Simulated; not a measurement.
Effect of the nuclear size on neutral dubnium, [Rn] 5f14 6d3 7s2. Calculated with a radial shooting solver on a logarithmic mesh with Libxc functionals: Dirac Kohn-Sham, exchange-only LDA, spin-unpolarised, spherical densities, finite nucleus; open shells fill j = l - 1/2 first; Fermi nuclear charge, rms radius 5.96 fm. The rms radius is varied about that value; shifts are against it.

rms radius (fm)  total energy shift (eV)  density at nucleus (e/bohr^3)  1s1/2 shift (meV)  2s1/2 shift (meV)  6s1/2 shift (meV)  6p1/2 shift (meV)  7s1/2 shift (meV)  6d3/2 shift (meV)  7p1/2 (empty) shift (meV)
4.9586                              -413                      2.158e+07            -152000             -29800               -117              -7.12              -8.64               5.19                       1.26
5.7215                            -100.0                       1.93e+07             -36900              -7210              -28.4              -1.73              -2.09               1.25                      0.304
5.9599                                 0                      1.869e+07              0.000              0.000              0.000              0.000              0.000              0.000                      0.000
6.3831                               180                      1.771e+07              66300              12900               50.9               3.13               3.75              -2.26                     -0.545
7.4201                               631                      1.574e+07             233000              45400                178               11.1               13.1              -7.92                      -1.91

Slopes of the eigenvalues against <r^2> in GHz/fm^2, as finite differences over the two radii next to the reference (eigenvalue slopes, not the field-shift constants of lines): 1s1/2 3110000, 2s1/2 608000, 6s1/2 2390, 6p1/2 147, 7s1/2 176, 6d3/2 -106, 7p1/2 (empty) -25.6.

Cost: 5 timed runs behind this took 0.17 s of wall time each, on one thread (processor not recorded).
